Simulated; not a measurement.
All-electron atom: neutral mercury in [Hg].

All-electron calculation, Dirac Kohn-Sham, BLYP, spin-unpolarised, spherical densities, point nucleus. Program: a radial shooting solver on a logarithmic mesh with Libxc functionals.

Energy parts (eV):
part                       energy
total                  -535062.99
kinetic                 617614.88
electron-nucleus      -1350217.64
Hartree                 207737.72
exchange-correlation    -10197.94

Orbitals (lengths in bohr, moments of r in powers of bohr):
orbital,occ.,eigenvalue (eV),<1/r>
1s1/2,2,-83055.98,97.68
2s1/2,2,-14707.79,24.05
2p1/2,2,-14109.37,23.99
2p3/2,4,-12160.73,19.41
3s1/2,2,-3489.476,8.821
3p1/2,2,-3220.452,8.730
3p3/2,4,-2788.836,7.537
3d3/2,4,-2344.322,7.436
3d5/2,6,-2251.858,7.166
4s1/2,2,-766.8490,3.737
4p1/2,2,-651.6127,3.626
4p3/2,4,-547.3545,3.212
4d3/2,4,-359.2747,3.011
4d5/2,6,-339.8460,2.916
5s1/2,2,-117.8256,1.526
4f5/2,6,-97.7956,2.553
4f7/2,8,-93.6025,2.516
5p1/2,2,-79.7965,1.399
5p3/2,4,-61.4569,1.245
5d3/2,4,-10.8397,0.9101
5d5/2,6,-9.0039,0.8677
6s1/2,2,-6.8007,0.4728

The highest occupied level is 6s1/2 at -6.801 eV. Summed over all electrons, <r^2> = 61.74 bohr^2, which gives a Langevin (diamagnetic) susceptibility term of -48.9 x 10^-6 cm^3/mol. For comparison, the ionisation energy in NIST's Atomic Spectra Database is 10.438 eV (measured). In exact Kohn-Sham theory the highest level is minus the ionisation energy, but local and semilocal functionals leave it too shallow, through self-interaction and a potential that decays too fast; potentials with the right tail come closer.

The calculation behind this needed 0.24 s on one thread of Arm Neoverse N1. The host was shared with other jobs, which can slow a run.
